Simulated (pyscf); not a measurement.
`[CH3][AlH][O]` [doublet] → `[CH3][Al][OH]` [doublet], a hydrogen shift (doublet surface; Al–H broken, H–O formed). Optimised with ωB97X-D3(BJ)/def2-SVP in PySCF. Correlated levels are frozen-core, on RHF or UHF. ΔMP2 is the change of the MP2 total energy from the triple- to the quadruple-zeta basis. Energies in eV from the reactant's lowest minimum found.

Small-basis levels: PySCF, no dispersion term, spherical d functions. AM1 to PM7: differences of heats of formation from MOPAC. Open shells are spin-unrestricted. 

```tsv
level	barrier	reaction energy
HF/STO-3G	3.48	+1.15
HF/3-21G	2.20	-0.60
BP86/6-31G*	0.51	-1.41
PBE/6-31G*	0.48	-1.45
B3LYP/STO-3G	2.15	+0.63
B3LYP/3-21G	1.03	-1.12
B3LYP/LANL2DZ	1.00	-1.44
M06-2X/6-31G*	0.93	-1.48
B3LYP/6-311+G**	0.71	-1.53
B3LYP/def2-SVP	0.79	-1.43
AM1	1.05	-1.44
PM7	-0.92	-2.48
CCSD(T)/def2-TZVPP + ΔMP2(QZVPP)	0.73	-1.65
```

Against the last row the barrier runs from -1.65 (PM7) to +2.76 eV (HF/STO-3G). At PM7 this geometry lies under one side, so the entry may be no barrier of that level: it is a single point on another level's saddle. CCSD(T)/def2-TZVPP + ΔMP2(QZVPP) has limits of its own. One saddle was located; it need not be the lowest between these sides. The CCSD(T) − MP2 part came from the unnamed code, without density fitting, on the same reference.
